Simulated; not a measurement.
The numbers below are computed, except where a source is named.
Neutral tungsten, 74 electrons, occupied as [Xe] 4f14 5d4 5f2 (not the ground configuration).

Level of theory: Dirac Kohn-Sham, LDA (Slater exchange, Perdew-Wang correlation), spin-unpolarised, spherical densities, finite nucleus; open shells are shared between the two j in proportion to 2j + 1; Fermi nuclear charge, rms radius 5.3658 fm (a radial shooting solver on a logarithmic mesh with Libxc functionals).

Energy parts (eV):
| part | energy |
|---|---|
| total | -439549.47 |
| kinetic | 494848.19 |
| electron-nucleus | -1097212.30 |
| Hartree | 171391.76 |
| exchange-correlation | -8577.12 |

Orbitals (lengths in bohr, moments of r in powers of bohr):
| orbital | occ. | eigenvalue (eV) | <r^2> |
|---|---|---|---|
| 1s1/2 | 2 | -69323.88 | 0.0004638 |
| 2s1/2 | 2 | -11967.54 | 0.007072 |
| 2p1/2 | 2 | -11451.37 | 0.005045 |
| 2p3/2 | 4 | -10100.18 | 0.006246 |
| 3s1/2 | 2 | -2763.424 | 0.04622 |
| 3p1/2 | 2 | -2532.323 | 0.04237 |
| 3p3/2 | 4 | -2240.233 | 0.04897 |
| 3d3/2 | 4 | -1848.556 | 0.03795 |
| 3d5/2 | 6 | -1784.974 | 0.03975 |
| 4s1/2 | 2 | -577.4785 | 0.2287 |
| 4p1/2 | 2 | -481.5433 | 0.2356 |
| 4p3/2 | 4 | -413.6129 | 0.2714 |
| 4d3/2 | 4 | -255.4585 | 0.2958 |
| 4d5/2 | 6 | -242.9392 | 0.3093 |
| 5s1/2 | 2 | -89.2796 | 1.281 |
| 5p1/2 | 2 | -60.7396 | 1.566 |
| 5p3/2 | 4 | -50.8052 | 1.856 |
| 4f5/2 | 6 | -44.8507 | 0.4562 |
| 4f7/2 | 8 | -42.6085 | 0.4718 |
| 5d3/2 | 1.6 | -14.7104 | 4.032 |
| 5d5/2 | 2.4 | -13.8725 | 4.299 |
| 5f5/2 | 0.857143 | -0.6167 | 124.4 |
| 5f7/2 | 1.14286 | -0.6162 | 124.5 |

The highest occupied level is 5f7/2 at -0.616 eV. The electron density at the nucleus is 1.418e+06 e/bohr^3. The density falls to 0.001 e/bohr^3 at r = 3.89 bohr. Summed over all electrons, <r^2> = 291.2 bohr^2, which gives a Langevin (diamagnetic) susceptibility term of -231 x 10^-6 cm^3/mol.

The calculation behind this needed 0.24 s of wall time on one thread (processor not recorded).
